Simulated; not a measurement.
Reactions of CH7AsOSi (`OC([SiH3])[AsH2]`).

Program: an electronic-structure code. Geometries: PBE0-D4/def2-TZVP. ΔE: electronic, gas phase. CCSD(T)/CBS is the MP2 limit (def2-TZVPP, def2-QZVPP) plus CCSD(T) − MP2 in def2-TZVPP, frozen cores. This one scheme is used for every species, atoms too. Functionals use def2-TZVPP. Open shells (•) are unrestricted, without spin–orbit coupling. Spin–orbit coupling would lower the free atoms: a little for C, O, Si. For As, Br outer-core shells are correlated without core-valence functions, so the limit isn't a true one: a few kJ/mol of doubt a bond, and 10 to 20 or more in all where bonds break to atoms. Scalar relativity is left out up to krypton. One conformer a species, not always the lowest.

```tsv
reaction	MP2/CBS(def2) (kcal/mol)	ωB97X-V (kcal/mol)	B2PLYP (kcal/mol)	CCSD(T)/CBS(def2) (kcal/mol)
`OC([SiH3])[AsH2]` → As• + C• + 7 H• + O• + Si•	821.3	826.6	807.8	820.9
`OC([SiH3])[AsH2]` + `[OH][Al]([Cl])[Br]` → `[SiH3][O][Al]([Cl])[Br]` + `OC[AsH2]`	-27.0	-27.4	-29.0	-27.1
`OC([SiH3])[AsH2]` + `O[SiH](Cl)Cl` → `[SiH3]O[SiH](Cl)Cl` + `OC[AsH2]`	-26.3	-26.4	-27.7	-26.3
`OC([SiH3])[AsH2]` → `OC[AsH2]` + `[SiH2]`	60.0	56.8	52.7	54.9
`OC([SiH3])[AsH2]` → `OC[SiH2][AsH2]`	-13.9	-14.3	-14.1	-14.0
`OC([SiH3])[AsH2]` + `O[Si](O)(Cl)Cl` → `O[Si](Cl)(Cl)O[SiH3]` + `OC[AsH2]`	-26.8	-26.9	-28.2	-26.8
`OC([SiH3])[AsH2]` + `CC(C)=N` → `CC(C)=N[SiH3]` + `OC[AsH2]`	-8.4	-8.5	-9.3	-7.8
`OC([SiH3])[AsH2]` + H–F → `OC(F)[SiH3]` + arsine	11.7	2.9	3.9	8.3
`OC([SiH3])[AsH2]` + H₂ → `OC[AsH2]` + SiH₄	-4.5	-7.6	-8.9	-6.3
`OC([SiH3])[AsH2]` + `C=CCO` → `C=CCO[SiH3]` + `OC[AsH2]`	-21.4	-21.7	-23.1	-21.2
```

Largest T1 diagnostic: 0.014, for `[SiH2]`.

Wall times of runs on species here (2 to 14 atoms): PBE0-D4/def2-TZVPP single point (19 runs), 0.05 to 8.5 s each on 2 to 4 threads, plus one NVIDIA H100 GPU for one of the runs; PBE0-D4/def2-TZVP vibrational analysis (15 runs), 0.15 s to 4.8 min each on 2 to 4 threads. They ran on various AMD EPYC, Arm Neoverse and Intel Xeon processors (where recorded). Some hosts and some GPUs were shared with other jobs. The program was a development build.
